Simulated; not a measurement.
C₆H₁₇NSi, SMILES N([SiH3])(C(C)C)C(C)C.

Geometry: r2SCAN-D4/def2-SVP. The isomer is the one that the SMILES or the coordinates give; other isomers of the formula were not compared. Other conformers were not sampled.

Two levels are set side by side: PBE/def2-SVPD and CAM-B3LYP/def2-SVPD. Energy differences of separate SCF runs at the same geometry; the states with an electron removed or added have multiplicity 2 and 2. Differences are taken from unrounded values.

| quantity | CAM-B3LYP |
|---|---|
| vertical ionisation energy (eV) | 7.99 |
| vertical singlet–triplet gap (eV) | 5.54 |

Problem. What does PBE give, and how far is it from CAM-B3LYP? (The exact figures need the calculation; the answer reports its results.)

Solution. 
```tsv
quantity	PBE	PBE minus CAM-B3LYP
vertical ionisation energy (eV)	7.72	-0.27
vertical singlet–triplet gap (eV)	4.85	-0.69
```
